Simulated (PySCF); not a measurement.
## NMR parameters of [PtBr6]2-

[PtBr6]2-, [Br6Pt]2-, point group Oh.

Geometry (Å), atoms numbered from 1 in this order:
```xyz
7

Pt    0.0131   -0.0147   -0.0096
Br   -0.0091   -0.0296    2.5001
Br    0.0329    0.0002   -2.5194
Br    2.5227    0.0169    0.0081
Br   -2.4964   -0.0455   -0.0299
Br   -0.0158    2.4950    0.0053
Br    0.0444   -2.5244   -0.0231
```

Total charge -2.

GIAO calculations in PySCF on the PBE0-D3(BJ)/def2-SVP structure: isolated species, scalar relativity only through the core potential, equivalent atoms averaged; basis pcSseg-1 (def2-TZVP on Pt).

Problem. Give the isotropic shieldings (ppm) with PBE0, wB97X-D.

Solution. 
```json
{"atoms": "Br2/Br3/Br4/Br5/Br6/Br7", "environment": "bromine bonded to Pt", "PBE0": "2299", "wB97X-D": "2465"}
{"atoms": "HOMO–LUMO gap (eV)", "environment": "–", "PBE0": "3.69", "wB97X-D": "7.03"}
```

Problem. And the chemical shifts, against references computed in the same way?

Solution. 
| atoms | nucleus, reference | PBE0 | wB97X-D |
| --- | --- | --- | --- |
| Br2/Br3/Br4/Br5/Br6/Br7 | $^{79}$Br, HBr | 285 | 111 |

Problem. Which part of the shielding of Br2/Br3/Br4/Br5/Br6/Br7 depends on the functional?

Solution. Diamagnetic: PBE0 3125, wB97X-D 3126 ppm; paramagnetic: PBE0 -826, wB97X-D -661 ppm. The diamagnetic part, set mainly by inner electrons, hardly moves; the paramagnetic part goes with low-lying magnetically allowed excitations and carries the spread.

The ion is multiply charged and has no counter-ions or solvent here.

Pt is described by an effective core potential, so it has no shielding of its own here; spin–orbit effects on the atoms bonded to it, which can be large, are absent, and the values of these neighbours are rough. Relativistic effects, spin–orbit coupling among them, are left out; they matter for Br and for the light atoms bonded to it.

Wall time of the runs with 7 atoms in the input: wB97X-D/pcSseg-1 Pt:def2-TZVP NMR shielding, 7.5 min; PBE0/pcSseg-1 Pt:def2-TZVP NMR shielding, 7.8 min. They ran on one thread of Intel Xeon at 2.5 GHz. The times give a sense of scale, and aren't a controlled comparison. The hosts were shared with other jobs, which can slow a run.
